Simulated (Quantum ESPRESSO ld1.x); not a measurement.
All-electron atom: Cf2+ in [Rn] 5f10. Method: scalar-relativistic Kohn-Sham, LDA (Slater exchange, Perdew-Zunger correlation), spin-polarised, spherical densities, point nucleus, Perdew-Zunger self-interaction correction; open shells are filled with parallel spins first; computed with ld1.x of Quantum ESPRESSO 7.5.

Radial electron density D(r) = 4 pi r^2 rho(r):

| r (bohr) | D(r) (e/bohr) | spin D(r) |
|---|---|---|
| 0.0006885 | 19.91 | -0.0000214 |
| 0.0009183 | 28.42 | -0.0000302 |
| 0.001235 | 40.31 | -0.0000420 |
| 0.00166 | 55.93 | -0.0000568 |
| 0.002232 | 75.32 | -0.0000737 |
| 0.002977 | 96.88 | -0.0000901 |
| 0.004002 | 119.2 | -0.000102 |
| 0.005381 | 137.0 | -0.000105 |
| 0.007234 | 144.9 | -0.0000950 |
| 0.009648 | 140.5 | -0.0000867 |
| 0.01297 | 129.2 | -0.000123 |
| 0.01744 | 127.5 | -0.000291 |
| 0.02326 | 149.4 | -0.000680 |
| 0.03127 | 185.2 | -0.00129 |
| 0.04205 | 194.5 | -0.00110 |
| 0.05653 | 166.2 | 0.00679 |
| 0.0754 | 159.2 | 0.0506 |
| 0.1014 | 189.1 | 0.213 |
| 0.1363 | 167.5 | 0.585 |
| 0.1832 | 122.1 | 1.02 |
| 0.2444 | 139.1 | 0.959 |
| 0.3286 | 116.5 | 0.212 |
| 0.4418 | 59.08 | 0.212 |
| 0.5939 | 48.35 | 2.13 |
| 0.7922 | 37.97 | 3.94 |
| 1.065 | 22.13 | 3.63 |
| 1.432 | 12.92 | 2.01 |
| 1.91 | 5.923 | 0.716 |
| 2.568 | 1.558 | 0.150 |
| 3.452 | 0.2029 | 0.0174 |
| 4.641 | 0.01117 | 0.000952 |

D(r) has 4 maxima, at r = 0.00747, 0.0385, 0.109, 0.265 bohr, and minima at 0.0156, 0.0680, 0.189 bohr, inside which lie 1.82, 10.73, 30.16 electrons.

Cost: the calculation behind this needed 5.3 s of wall time on one thread (processor not recorded).
